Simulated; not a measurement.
Mt39+, configuration [Xe] 4f14 5d2. Calculated with a radial shooting solver on a logarithmic mesh with Libxc functionals: scalar-relativistic Kohn-Sham, SCAN, spin-unpolarised, spherical densities, finite nucleus; meta-GGA in the generalised Kohn-Sham scheme; Fermi nuclear charge, rms radius 6.02 fm (estimated from 0.836 A^(1/3) + 0.57 fm).

X-ray form factor f0, the Fourier transform of the density (f0(0) = 70):

| sin(theta)/lambda (1/angstrom) | f0 (electrons) |
|---|---|
| 0.05 | 69.896 |
| 0.1 | 69.587 |
| 0.15 | 69.076 |
| 0.2 | 68.373 |
| 0.25 | 67.489 |
| 0.3 | 66.438 |
| 0.4 | 63.899 |
| 0.5 | 60.902 |
| 0.6 | 57.601 |
| 0.8 | 50.675 |
| 1 | 44.063 |
| 1.25 | 36.968 |
| 1.5 | 31.292 |
| 2 | 23.144 |

Cost: the calculation behind this took 0.15 s on one thread (processor not recorded).
